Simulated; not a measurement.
Reactions of `O[SiH](Cl)C[SiH](O)Cl`.

Gas-phase electronic energies from the program, PBE0-D4/def2-TZVP geometries. CCSD(T)/CBS adds triple-zeta CCSD(T) − MP2 to the extrapolated MP2 energy (def2 sets, frozen cores). This one scheme is used for every species. No spin–orbit coupling; open shells (•) take unrestricted orbitals. For Ge outer-core shells are correlated without core-valence functions, which leaves a few kJ/mol of doubt a bond. Scalar relativity is left out up to krypton. One conformer a species, not always the lowest.

| reaction | MP2/CBS(def2) (eV) |
| --- | --- |
| `O[Si@H](Cl)C[Si@H](O)Cl` → `C[SiH](O)Cl` + `O[Si]Cl` | 1.80 |
| `O[Si@H](Cl)C[Si@H](O)Cl` → `[CH2][SiH](O)Cl`• + `O[SiH]Cl`• | 4.49 |
| `O[Si@H](Cl)C[Si@H](O)Cl` + H–F → `O[Si@H](Cl)C[Si@@H](O)F` + HCl | -0.39 |
| `O[Si@H](Cl)C[Si@H](O)Cl` → `[CH2]` (triplet) + `O[Si@@H](Cl)[Si@@H](O)Cl` | 5.66 |
| `O[Si@H](Cl)C[Si@H](O)Cl` + `N[SiH](O)Cl` → `O[Si@@H](Cl)N[Si@@H](O)Cl` + `C[SiH](O)Cl` | -0.59 |
| `O[Si@H](Cl)C[Si@H](O)Cl` + `F[SiH](F)Cl` → `O[Si@H](Cl)[Si@H](F)Cl` + `O[SiH](Cl)CF` | 3.48 |
| `O[Si@H](Cl)C[Si@H](O)Cl` → `O[SiH](O)C[SiH](Cl)Cl` | 0.00 |
| `O[Si@H](Cl)C[Si@H](O)Cl` → `CO[Si@H](Cl)[Si@H](O)Cl` | 1.60 |
| `O[Si@H](Cl)C[Si@H](O)Cl` + `C[SiH2]O` → `C[Si@@H](O)[Si@H](O)Cl` + `C[SiH](O)Cl` | 0.45 |
| `O[Si@H](Cl)C[Si@H](O)Cl` + `[SH][GeH2][Cl]` → `O[SiH](Cl)[S][GeH2][Cl]` + `C[SiH](O)Cl` | -0.58 |

Q: Give the CCSD(T)/CBS values in the same order. (Estimate.)

A: Computed: 1.64, 4.31, -0.45, 5.45, -0.59, 3.29, 0.01, 1.47, 0.39, -0.52 eV.

Largest T1 diagnostic: 0.014, for `O[Si]Cl`.

Wall times of runs on species here (2 to 13 atoms): PBE0-D4/def2-TZVP relaxation (21 runs), 0.65 to 97 s each on 2 to 4 threads, plus one NVIDIA H100 GPU for 8 of the runs; PBE0-D4/def2-TZVP vibrational analysis (11 runs), 1.2 s to 2.5 min each on 2 to 4 threads. They ran on various AMD EPYC, Arm Neoverse and Intel Xeon processors (where recorded). Some hosts and some GPUs were shared, and the program was a development build.
